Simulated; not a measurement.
Reactions of CH₄F₂GeO (`FC(F)[O][GeH3]`).

Calculated with an electronic-structure code (gas phase, PBE0-D4/def2-TZVP geometries, no zero-point term in ΔE). CCSD(T)/CBS is the MP2 limit (def2-TZVPP, def2-QZVPP) plus CCSD(T) − MP2 in def2-TZVPP, frozen cores. This one scheme is used for every species. Functionals use def2-TZVPP. For Ge outer-core shells are correlated without core-valence functions, which leaves a few kJ/mol of doubt a bond. Scalar relativity is left out up to krypton. Each species was taken in one conformer, which may not be the lowest.

| reaction | r2SCAN-D4 (kJ/mol) | CCSD(T)/CBS(def2) (kJ/mol) |
| --- | --- | --- |
| `FC(F)[O][GeH3]` → `OC(F)F` + `[GeH2]` | 211 | 197 |
| `FC(F)[O][GeH3]` + H₂O → `OC(F)[O][GeH3]` + H–F | 6 | 1 |
| `FC(F)[O][GeH3]` + H₂ → `FC[O][GeH3]` + H–F | -18 | -39 |
| `FC(F)[O][GeH3]` + `C=C(N)OCF` → `C=C(N)[O][GeH3]` + `FCOC(F)F` | 8 | 7 |
| `FC(F)[O][GeH3]` + `CC#CS` → `CC#C[S][GeH3]` + `OC(F)F` | -24 | -23 |
| `FC(F)[O][GeH3]` → `O[C](F)(F)[GeH3]` | 77 | 79 |

Largest T1 diagnostic: 0.012, for `O[C](F)(F)[GeH3]`.

Wall times of runs on species here: CCSD(T)/def2-TZVPP single point (14 runs), 0.1 s to 7.1 min each. They ran on 2 to 4 threads of various AMD EPYC and Arm Neoverse processors (where recorded). Some shared hosts; development build.
